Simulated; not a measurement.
Reactions of C2H9ClSSi2, SMILES `C[SiH](C)S[SiH2]Cl`.

Computed with an electronic-structure code on PBE0-D4/def2-TZVP structures; ΔE is electronic, products minus reactants. CCSD(T)/CBS is the MP2 limit (def2-TZVPP, def2-QZVPP) plus CCSD(T) − MP2 in def2-TZVPP, frozen cores. This one scheme is used for every species. DFT in def2-TZVPP. Elements past krypton have def2 core potentials. For Ga, Sn outer-core shells are correlated without core-valence functions, which leaves a few kJ/mol of doubt a bond. Scalar relativity is left out up to krypton. Each species was taken in one conformer, which may not be the lowest.

| reaction | B2PLYP (kcal/mol) | HF/CBS(def2) (kcal/mol) | ωB97X-V (kcal/mol) | PBE-D4 (kcal/mol) | CCSD(T)/CBS(def2) (kcal/mol) |
| --- | --- | --- | --- | --- | --- |
| `C[SiH](C)S[SiH2]Cl` + `[OH][SnH3]` → `C[O][SnH3]` + `C[SiH2]S[SiH2]Cl` | 25.0 | 21.7 | 25.4 | 26.1 | 26.7 |
| `C[SiH](C)S[SiH2]Cl` + `[NH2][AlH2]` → `C[SiH](C)[NH][AlH2]` + `S[SiH2]Cl` | 2.4 | -0.6 | 4.0 | 6.1 | 4.1 |
| `C[SiH](C)S[SiH2]Cl` + `[OH][Ga]([OH])[Cl]` → `C[O][Ga]([OH])[Cl]` + `C[SiH2]S[SiH2]Cl` | 25.6 | 22.2 | 25.9 | 26.7 | 27.4 |
| `C[SiH](C)S[SiH2]Cl` + `CNC` → `CN(C)[SiH](C)C` + `S[SiH2]Cl` | 5.3 | 4.2 | 6.2 | 8.0 | 6.5 |
| `C[SiH](C)S[SiH2]Cl` + `[NH2][AlH][OH]` → `C[O][AlH][NH2]` + `C[SiH2]S[SiH2]Cl` | 25.6 | 21.4 | 25.9 | 26.9 | 28.0 |
| `C[SiH](C)S[SiH2]Cl` + `C[CH2][Zn][F]` → `C[CH](C)[Zn][F]` + `C[SiH2]S[SiH2]Cl` | 14.2 | 13.4 | 14.7 | 14.7 | 14.7 |

Largest T1 diagnostic: 0.015, for `C[CH2][Zn][F]`.

Wall times of runs on species here (6 to 19 atoms): PBE-D4/def2-TZVPP single point (15 runs), 0.8 to 11 s each on 2 to 8 threads, plus one NVIDIA H100 GPU for 2 of the runs; PBE0-D4/def2-TZVP vibrational analysis (9 runs), 21 s to 2.6 min each on 2 to 8 threads. They ran on various AMD EPYC, Arm Neoverse and Intel Xeon processors (where recorded). Some hosts and some GPUs were shared, so the times are rough. The program was a development build.
